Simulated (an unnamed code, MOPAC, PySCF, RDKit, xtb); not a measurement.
Pair of molecules: C2H2 (SMILES C#C) (first 4 atoms) with H4OSi (SMILES O[SiH3]); geometry from B3LYP-D3(BJ)/def2-TZVP, rigid monomers moved along the line of their centres of mass till C1···H7 is 2.17 Å.
(charge 0, multiplicity 1):
```xyz
10

C      0.135     0.803     0.537
C      0.225    -0.389     0.456
H      0.058     1.861     0.606
H      0.309    -1.446     0.381
O     -1.061    -0.066     3.231
Si     0.231    -0.012     4.254
H     -0.871     0.006     2.287
H      1.186    -1.121     3.998
H     -0.317    -0.137     5.620
H      0.979     1.265     4.134
```

```tsv
level	interaction energy (kcal/mol)	minus MP2/CBS(aug-cc-pV(D+d)Z, aug-cc-pV(T+d)Z) + ΔCCSD(T)/aug-cc-pV(D+d)Z	cost
MMFF94	4.28	7.11	-
UFF	19.42	22.25	-
GFN-FF	-1.29	1.53	-
AM1	0.87	3.70	-
PM3	0.74	3.56	-
PM6	0.24	3.07	-
PM7	0.02	2.85	-
HF/STO-3G (no counterpoise)	1.76	4.58	-
HF/3-21G (no counterpoise)	-1.21	1.62	-
HF/6-31G*	0.78	3.61	-
HF/6-31G* (no counterpoise)	-0.84	1.99	-
HF/aug-cc-pV(D+d)Z	0.88	3.71	-
HF/aug-cc-pV(T+d)Z	0.75	3.58	-
PBE/def2-TZVPPD	-2.28	0.54	×1
PBE-D4/def2-TZVPPD	-3.72	-0.90	×1
BP86/6-31G* (no counterpoise)	-2.92	-0.09	-
r2SCAN/def2-TZVPPD	-2.98	-0.16	×2
r2SCAN-D3(BJ)/def2-TZVPPD	-3.53	-0.70	×2
r2SCAN-D4/def2-TZVPPD	-3.45	-0.63	×2
B3LYP/3-21G (no counterpoise)	-3.66	-0.83	-
B3LYP/6-31G*	-1.21	1.62	-
B3LYP/6-311+G** (no counterpoise)	-1.21	1.61	-
B3LYP/def2-TZVPPD	-0.98	1.85	×1
B3LYP-D3(BJ)/def2-TZVPPD	-3.37	-0.54	×1
B3LYP-D4/def2-TZVPPD	-3.20	-0.37	×1
PBE0/def2-TZVPPD	-2.24	0.59	×1
PBE0-D3(BJ)/def2-TZVPPD	-3.61	-0.79	×1
PBE0-D4/def2-TZVPPD	-3.55	-0.72	×1
M06-2X/6-31G* (no counterpoise)	-4.61	-1.78	-
wB97X-V/def2-TZVPPD	-2.92	-0.09	×3
MP2/6-31G*	-0.79	2.04	-
MP2/6-31G* (no counterpoise)	-3.73	-0.90	-
MP2/aug-cc-pV(D+d)Z	-2.06	0.76	-
MP2/aug-cc-pV(T+d)Z	-2.90	-0.07	×1
MP2/CBS(aug-cc-pV(D+d)Z, aug-cc-pV(T+d)Z)	-3.19	-0.37	-
SCS-MP2/aug-cc-pV(D+d)Z	-1.19	1.63	-
SCS-MP2/aug-cc-pV(T+d)Z	-1.94	0.89	-
CCSD/aug-cc-pV(D+d)Z	-1.24	1.58	-
CCSD(T)/aug-cc-pV(D+d)Z	-1.69	1.13	×9
MP2/CBS(aug-cc-pV(D+d)Z, aug-cc-pV(T+d)Z) + ΔCCSD(T)/aug-cc-pV(D+d)Z	-2.83	0.00	×10
```

 The comparison column counts from a level with limits of its own.

The rows run from -4.61 (M06-2X/6-31G* (no counterpoise)) to 19.42 kcal/mol (UFF). From aug-cc-pV(D+d)Z to aug-cc-pV(T+d)Z MP2 changes by -0.84. The dispersion term adds -1.44 in PBE-D4, -0.55 in r2SCAN-D3(BJ), -0.47 in r2SCAN-D4. The 5 functionals in def2-TZVPPD without D3 or D4 span 2.00, from r2SCAN to B3LYP.

Monomers are frozen at their geometry in the pair; levels with a basis set take the counterpoise correction. Rows marked so take none. RDKit's UFF carries no charges.

Correlated levels freeze the cores. CBS: X⁻³ extrapolation of the correlation energy, Hartree–Fock from the larger set. Rows in 3-21G, 6-311+G**, 6-31G*, STO-3G carry no dispersion term and start afresh at each structure (6-31G* with six Cartesian d functions). MP2/6-31G* freezes PySCF's default core. The state reached by AM1, PM3, PM6, PM7 isn't checked; PM7 holds dispersion and hydrogen-bond terms.

Programs: unnamed code (Gaussian orbitals); MOPAC for AM1, PM3, PM6, PM7 (differences of heats of formation); PySCF for 3-21G rows, 6-311+G** rows, 6-31G* rows, STO-3G rows, the dispersion terms; RDKit for the force fields; xtb for the GFN methods. Values without a source in brackets are computed.

Costs are rough ratios of core time to PBE/def2-TZVPPD (about 7 s over the structures, on one shared machine); a dash marks a level with no comparable run of its own.

The unnamed code is an electronic-structure program.
